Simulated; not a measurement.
A set of 12 reactions (hydrolysis), with CCSD(T)/CBS values in kJ/mol:

```
                                                      reaction      ΔE
                         `CCC(C)C#N` + H₂O → `CC(O)C#N` + `CC`    61.6
        `C#C[O][SnH2][NH2]` + H₂O → `[NH2][SnH2][OH]` + `C#CO`    45.2
                           `CB(C)C=O` + H₂O → `CB(O)C=O` + CH₄  -149.2
                       `CB[SiH2]CC` + H₂O → `CC[SiH2]O` + `BC`  -108.3
                     `C[SiH](N)Cl` + H₂O → `N[SiH](O)Cl` + CH₄  -105.9
                                 `BCCBO` + H₂O → `BCCO` + `BO`    84.4
`[SiH3][SiH2][S][GeH3]` + H₂O → `O[SiH2][SiH3]` + `[SH][GeH3]`    -8.0
                      `BN[SiH2]OC` + H₂O → `BN[SiH2]O` + CH₃OH     0.3
                           `CCC(C)C#N` + H₂O → `N#CO` + `CCCC`    96.7
                   `NB([SiH3])CF` + H₂O → `OB([SiH3])CF` + NH₃    14.1
                               `CB(O)S` + H₂O → `CB(O)O` + H₂S   -49.0
                 `O[Si](O)(O)CF` + H₂O → `OC[Si](O)(O)O` + H–F    -0.3
```

Calculated with an electronic-structure code (gas phase, PBE0-D4/def2-TZVP geometries, no zero-point term in ΔE). CBS: MP2 limit from def2 TZ/QZ plus the TZ coupled-cluster correction, frozen cores. This one scheme is used for every species. DFT in def2-TZVPP. B3LYP here is the variant with VWN-RPA as its local correlation; programs differ in this. Elements past krypton have def2 core potentials. For Ge, Sn outer-core shells are correlated without core-valence functions, which leaves a few kJ/mol of doubt a bond. Scalar relativity is left out up to krypton. One conformer a species, not always the lowest.

(1) Give the mean, mean absolute and largest difference (level minus CCSD(T)/CBS, kJ/mol) for: PBE-D4, r2SCAN-D4, PBE0-D4, B3LYP-D4, B2PLYP, PBE, PBE0, HF/def2-TZVPP, MP2/def2-TZVPP, SCS-MP2/def2-TZVPP, HF/def2-QZVPP, SCS-MP2/def2-QZVPP, MP2/CBS(def2), CCSD/CBS(def2). (Best estimate.)

The largest T1 diagnostic in the set is 0.015, for `CB(O)C=O` (customary mark 0.02).

CCSD(T)/CBS is a level of theory with its own doubt, and the functionals carry their triple-zeta basis error, so these figures describe this set and don't rank the functionals.

Answers

(1) Computed: 
```json
{"level": "PBE-D4", "mean": "-1.1", "mean absolute": "6.7", "largest": "-24.4"}
{"level": "r2SCAN-D4", "mean": "-4.7", "mean absolute": "5.5", "largest": "-20.2"}
{"level": "PBE0-D4", "mean": "-1.1", "mean absolute": "4.8", "largest": "-18.8"}
{"level": "B3LYP-D4", "mean": "-5.6", "mean absolute": "6.3", "largest": "-17.9"}
{"level": "B2PLYP", "mean": "-8.2", "mean absolute": "8.8", "largest": "-15.7"}
{"level": "PBE", "mean": "-4.6", "mean absolute": "7.9", "largest": "-29.4"}
{"level": "PBE0", "mean": "-4.3", "mean absolute": "5.9", "largest": "-23.3"}
{"level": "HF/def2-TZVPP", "mean": "-15.6", "mean absolute": "17.5", "largest": "-31.0"}
{"level": "MP2/def2-TZVPP", "mean": "-1.1", "mean absolute": "2.7", "largest": "-8.7"}
{"level": "SCS-MP2/def2-TZVPP", "mean": "-5.1", "mean absolute": "5.1", "largest": "-13.1"}
{"level": "HF/def2-QZVPP", "mean": "-15.4", "mean absolute": "17.3", "largest": "-31.9"}
{"level": "SCS-MP2/def2-QZVPP", "mean": "-3.1", "mean absolute": "3.2", "largest": "-12.5"}
{"level": "MP2/CBS(def2)", "mean": "2.5", "mean absolute": "4.5", "largest": "8.6"}
{"level": "CCSD/CBS(def2)", "mean": "-1.5", "mean absolute": "1.9", "largest": "-4.6"}
```

Wall times of runs on species here (2 to 16 atoms): PBE-D4/def2-TZVPP single point (35 runs), 0.2 to 21 s each on 2 to 4 threads, plus one NVIDIA H100 GPU for one of the runs; B3LYP-D4/def2-TZVPP single point (35 runs), 0.25 to 15 s each on 2 to 4 threads, plus one NVIDIA H100 GPU for one of the runs; r2SCAN-D4/def2-TZVPP single point (35 runs), 0.45 to 20 s each on 2 to 4 threads, plus one NVIDIA H100 GPU for one of the runs; PBE0-D4/def2-TZVP relaxation (35 runs), 0.6 s to 3.5 min each on 2 to 4 threads, plus one NVIDIA H100 GPU for 2 of the runs; MP2/def2-QZVPP single point (23 runs), 3.5 to 70 s each on 2 to 4 threads, plus one NVIDIA H100 GPU for 2 of the runs; PBE0-D4/def2-TZVP vibrational analysis (26 runs), 0.8 s to 4.7 min each on 2 to 4 threads, plus one NVIDIA H100 GPU for 2 of the runs. They ran on various AMD EPYC, Arm Neoverse and Intel Xeon processors (where recorded). Some hosts and some GPUs were shared, and the program was a development build.
